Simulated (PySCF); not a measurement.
# Finite-field polarisability of Se+ (selenium, charge +1)

[Ar] 3d10 4s2 4p3, high-spin 4S determinant. Calculation: PySCF 2.14, in aug-cc-pVDZ-PP with ECP10MDF (5s4p3d, 32 functions); a scalar-relativistic core potential. Frozen: 3s2 3p6 3d10. Energy changes in a uniform field (μhartree):

| axis | F (au) | HF | MP2 | CCSD | CCSD(T) |
| --- | --- | --- | --- | --- | --- |
| x | 0.0037 | -97.785 | -95.661 | -95.238 | -95.379 |
| x | 0.0074 | -391.200 | -382.710 | -381.020 | -381.582 |

Derive α along x at CCSD(T) from the two fields.

With ΔE = −αF²/2 − γF⁴/24, α = −(16 ΔE(F) − ΔE(2F))/(6F²) = 13.93 bohr³.

And the mean polarisability at each level?

HF 14.28, MP2 13.97, CCSD 13.91, CCSD(T) 13.93 bohr³.

A double-zeta set is small for polarisabilities.
